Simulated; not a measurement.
Au(CO)Me (C₂H₃AuO), 7 atoms. Hardware: 4 threads of Arm Neoverse V2 on a shared host.

In the def2 sets Au takes a core potential; there is no spin–orbit coupling. Correlated methods freeze 3 core orbitals; core or outer-core shells of Au are correlated, in sets that lack core-valence functions.

(1) How many basis functions does each of these runs have, and roughly what does it cost? PBE0-D4/def2-SVP, charge 0 singlet, frequencies; r2SCAN-D4/def2-TZVP, charge 0 triplet at the geometry of the charge 0 singlet, energy, from earlier orbitals; LC-ωPBE (ω = 0.15 bohr⁻¹)/def2-TZVP, charge 0 singlet, energy, from earlier orbitals; CCSD(T)/def2-TZVPP, charge 0 singlet, energy, from earlier orbitals; PBE0-D4/def2-TZVP, charge 0 triplet at the geometry of the charge 0 singlet, energy; HSE06-D4/def2-TZVP, charge 0 singlet, energy, from earlier orbitals; LC-ωPBE (ω = 0.30 bohr⁻¹)/def2-TZVP, charge 0 singlet, energy, from earlier orbitals; LC-ωPBE (ω = 0.10 bohr⁻¹)/def2-TZVP, charge 0 singlet, energy, from earlier orbitals; LC-ωPBE (ω = 0.15 bohr⁻¹)/def2-TZVP, charge 1 doublet at the geometry of the charge 0 singlet, energy, from earlier orbitals; PBE-D4/def2-SVP, charge 0 singlet, energy, from earlier orbitals; PBE0-D4/def2-TZVPD, charge -1 doublet at the geometry of the charge 0 singlet, energy, from earlier orbitals; LC-ωPBE (ω = 0.15 bohr⁻¹)/def2-TZVP, charge -1 doublet at the geometry of the charge 0 singlet, energy, from earlier orbitals.

Answers

(1) Other jobs shared the machine, so times can vary by a factor of up to 3. A dash marks memory too small to be measured apart from the calling script's.

```tsv
run	functions	fitting or Cholesky vectors	wall time	peak host memory (GiB)
PBE-D4/def2-SVP, charge 0 singlet, energy, from earlier orbitals	89	953	0.6 s	–
LC-ωPBE (ω = 0.15 bohr⁻¹)/def2-TZVP, charge 0 singlet, energy, from earlier orbitals	151	1001	1.1 s	–
LC-ωPBE (ω = 0.30 bohr⁻¹)/def2-TZVP, charge 0 singlet, energy, from earlier orbitals	151	1001	1.2 s	–
HSE06-D4/def2-TZVP, charge 0 singlet, energy, from earlier orbitals	151	1054	1.4 s	–
LC-ωPBE (ω = 0.10 bohr⁻¹)/def2-TZVP, charge 0 singlet, energy, from earlier orbitals	151	1001	1.4 s	–
LC-ωPBE (ω = 0.15 bohr⁻¹)/def2-TZVP, charge 1 doublet at the geometry of the charge 0 singlet, energy, from earlier orbitals	151	1001	2.2 s	–
LC-ωPBE (ω = 0.15 bohr⁻¹)/def2-TZVP, charge -1 doublet at the geometry of the charge 0 singlet, energy, from earlier orbitals	151	1001	13 s	–
PBE0-D4/def2-TZVP, charge 0 triplet at the geometry of the charge 0 singlet, energy	151	1054	17 s	0.55
PBE0-D4/def2-TZVPD, charge -1 doublet at the geometry of the charge 0 singlet, energy, from earlier orbitals	184	1096	18 s	0.67
PBE0-D4/def2-SVP, charge 0 singlet, frequencies	89	1003	29 s	–
r2SCAN-D4/def2-TZVP, charge 0 triplet at the geometry of the charge 0 singlet, energy, from earlier orbitals	151	1001	36 s	–
CCSD(T)/def2-TZVPP, charge 0 singlet, energy, from earlier orbitals	191	1218	83 s	2.6
```
